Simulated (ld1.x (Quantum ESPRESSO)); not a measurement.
**Logarithmic derivatives: As (Z = 33), TM**

ld1.x (Quantum ESPRESSO) 7.5 input, shortened:

```
&input
   title='As', zed=33., rel=1, dft='PBESOL', iswitch=3,
   config='[Ar] 3d10 4s1 4p4'
 /
 &inputp
   pseudotype=2, tm=.true., lloc=0,
   nlcc=.true., rcore=0.85
 /
3
4P  2  1   4.00   0.00  1.80  1.80  0.0
3D  3  2  10.00   0.00  1.05  1.05  0.0
4S  1  0   1.00   0.00  1.70  1.70  0.0
 &test
   configts(1)='3d10 4s1 4p4'
 /
```

The phase is arctan(r·u′/u) with u = r·R(r), unwrapped; energies in Ry, scanned from -5 to 5 Ry. A pole is an energy at which the radial function vanishes at the test radius. The pseudo phase is shifted by a multiple of π to meet the all-electron one at the reference energy, and phase errors are pseudo minus all-electron; the curves can meet again beyond the range given. Levels narrower than the energy grid can be missing from the lists of poles.

```json
{"channel": "s", "radius (bohr)": "1.96", "reference energy (Ry)": "-1.13", "poles, all-electron": "1.62", "poles, pseudo": "1.52", "unbroken range about the reference energy with phases within 0.05 rad": "below 4.2", "phase error 1 Ry above the reference energy (rad)": "-0.003"}
{"channel": "p", "radius (bohr)": "1.96", "reference energy (Ry)": "-0.43", "poles, all-electron": "3.24", "poles, pseudo": "3.32", "unbroken range about the reference energy with phases within 0.05 rad": "the whole range", "phase error 1 Ry above the reference energy (rad)": "+0.001"}
{"channel": "d", "radius (bohr)": "1.96", "reference energy (Ry)": "-3.11", "poles, all-electron": "-3.03", "poles, pseudo": "-3.03", "unbroken range about the reference energy with phases within 0.05 rad": "below -0.1", "phase error 1 Ry above the reference energy (rad)": "+0.009"}
```

Phases in the s channel:

```csv
E (Ry),all-electron,pseudo
-5.00,1.269,1.268
-4.74,1.254,1.253
-4.48,1.238,1.236
-4.22,1.218,1.216
-3.96,1.194,1.192
-3.70,1.165,1.163
-3.44,1.131,1.128
-3.18,1.087,1.084
-2.92,1.029,1.026
-2.66,0.952,0.949
-2.40,0.845,0.841
-2.14,0.687,0.683
-1.88,0.448,0.445
-1.62,0.102,0.100
-1.36,-0.316,-0.317
-1.10,-0.687,-0.687
-0.84,-0.950,-0.950
-0.58,-1.124,-1.126
-0.32,-1.243,-1.245
-0.06,-1.327,-1.330
0.20,-1.390,-1.393
0.46,-1.438,-1.442
0.72,-1.477,-1.482
0.98,-1.509,-1.516
1.24,-1.537,-1.544
1.50,-1.561,-1.569
1.76,-1.582,-1.592
2.02,-1.601,-1.613
2.28,-1.619,-1.633
2.54,-1.636,-1.652
2.80,-1.653,-1.671
3.06,-1.669,-1.690
3.32,-1.685,-1.710
3.58,-1.701,-1.731
3.84,-1.717,-1.754
4.10,-1.735,-1.780
4.36,-1.753,-1.809
4.62,-1.773,-1.844
4.88,-1.795,-1.886
```

Time and hardware: the run behind this took 1.5 s on one thread (processor not recorded).
